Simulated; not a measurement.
A set of 12 reactions (ligand exchange), with CCSD(T)/CBS values in kJ/mol:

```json
{"reaction": "`[F][Ge]([F])([F])[I]` + HI → `[F][Ge]([F])([I])[I]` + H–F", "ΔE": "-26.3"}
{"reaction": "`[F][GeH2][SiH2]S` + HCl → `[F][GeH2][Cl]` + `[SiH3]S`", "ΔE": "-65.7"}
{"reaction": "`C[O][Mg][F]` + NH₃ → `C[O][Mg][NH2]` + H–F", "ΔE": "120.8"}
{"reaction": "`C[O][Mg][F]` + HCl → `C[O][Mg][Cl]` + H–F", "ΔE": "-25.0"}
{"reaction": "`C[N]([GeH3])[InH2]` + `O[SiH](O)O` → `O[SiH](O)[O][GeH3]` + `C[NH][InH2]`", "ΔE": "-22.4"}
{"reaction": "`CCB(S)Br` + NH₃ → `CCB(N)S` + HBr", "ΔE": "-26.1"}
{"reaction": "`C[SiH](N)CN` + HCl → `C[SiH](Cl)CN` + NH₃", "ΔE": "-57.3"}
{"reaction": "`[F][AlH][SeH]` + `C[SeH]` → `C[Se][AlH][F]` + H₂Se", "ΔE": "5.4"}
{"reaction": "`BC(N)=O` + `C[SiH](S)Cl` → `BS[SiH](C)Cl` + `NC=O`", "ΔE": "-80.2"}
{"reaction": "`O=C[SiH]([SiH3])[SiH3]` + `[SiH3][GaH][SH]` → `[SiH3][S][GaH][SiH3]` + `O=C[SiH2][SiH3]`", "ΔE": "-48.9"}
{"reaction": "`[OH][GeH2][F]` + NH₃ → `[NH2][GeH2][OH]` + H–F", "ΔE": "61.0"}
{"reaction": "`[F][Sc]([Cl])[O][SiH3]` + `CNC` → `C[N](C)[Sc]([F])[O][SiH3]` + HCl", "ΔE": "107.2"}
```

Calculated with an electronic-structure code (gas phase, PBE0-D4/def2-TZVP geometries, no zero-point term in ΔE). CBS: MP2 limit from def2 TZ/QZ plus the TZ coupled-cluster correction, frozen cores. This one scheme is used for every species. Functionals use def2-TZVPP. B3LYP here is the variant with VWN-RPA as its local correlation; programs differ in this. Elements past krypton have def2 core potentials. For Br, Ga, Ge, I, In, Mg, Sc, Se outer-core shells are correlated without core-valence functions, which leaves a few kJ/mol of doubt a bond. Scalar relativity is left out up to krypton. Each species was taken in one conformer, which may not be the lowest. Close contacts that the SMILES don't draw, and that count in the energies: O···B 1.68 Å in `BC(N)=O`.

Q: Give the mean, mean absolute and largest difference (level minus CCSD(T)/CBS, kJ/mol) for: PBE-D4, r2SCAN-D4, PBE0-D4, B3LYP-D4, ωB97X-V, B2PLYP, r2SCAN, PBE0, HF/def2-TZVPP, MP2/def2-TZVPP, SCS-MP2/def2-TZVPP, CCSD(T)/def2-TZVPP, SCS-MP2/def2-QZVPP, MP2/CBS(def2). (An estimate is asked.)

A: the program gave:
| level | mean | mean absolute | largest |
| --- | --- | --- | --- |
| PBE-D4 | 2.5 | 5.2 | 14.1 |
| r2SCAN-D4 | 2.4 | 5.0 | 11.8 |
| PBE0-D4 | 1.1 | 3.7 | 9.3 |
| B3LYP-D4 | 1.1 | 4.5 | 10.7 |
| ωB97X-V | 2.6 | 6.4 | 14.7 |
| B2PLYP | 1.8 | 5.7 | 12.7 |
| r2SCAN | 2.7 | 5.7 | 12.5 |
| PBE0 | 1.9 | 4.8 | 9.1 |
| HF/def2-TZVPP | 0.0 | 16.8 | 39.2 |
| MP2/def2-TZVPP | -0.5 | 2.1 | -8.2 |
| SCS-MP2/def2-TZVPP | 0.5 | 4.4 | 12.2 |
| CCSD(T)/def2-TZVPP | 1.5 | 3.2 | 13.8 |
| SCS-MP2/def2-QZVPP | -0.1 | 4.0 | -10.4 |
| MP2/CBS(def2) | -1.9 | 3.8 | -11.5 |

The largest T1 diagnostic in the set is 0.016, for `BC(N)=O` (customary mark 0.02).

CCSD(T)/CBS is a level of theory with its own doubt, and the functionals carry their triple-zeta basis error, so these figures describe this set and don't rank the functionals.

Wall times of runs on species here (2 to 16 atoms): PBE-D4/def2-TZVPP single point (38 runs), 0.2 to 4.6 s each on 2 to 4 threads, plus one NVIDIA H100 GPU for 2 of the runs; B3LYP-D4/def2-TZVPP single point (38 runs), 0.25 to 9 s each on 2 to 4 threads, plus one NVIDIA H100 GPU for 2 of the runs; CCSD(T)/def2-QZVPP single point (8 runs), 0.75 to 13 s each on 2 threads, plus one NVIDIA H100 GPU for 2 of the runs; wB97X-V/def2-TZVPP single point (38 runs), 0.4 to 13 s each on 2 to 4 threads, plus one NVIDIA H100 GPU for 2 of the runs; PBE0-D4/def2-TZVP relaxation (38 runs), 0.65 s to 2.5 min each on 2 to 4 threads, plus one NVIDIA H100 GPU for 4 of the runs; PBE0-D4/def2-TZVP vibrational analysis (33 runs), 1.2 s to 3.9 min each on 2 to 4 threads, plus one NVIDIA H100 GPU for 3 of the runs. They ran on various AMD EPYC, Arm Neoverse and Intel Xeon processors (where recorded). Some hosts and some GPUs were shared with other jobs. The program was a development build.
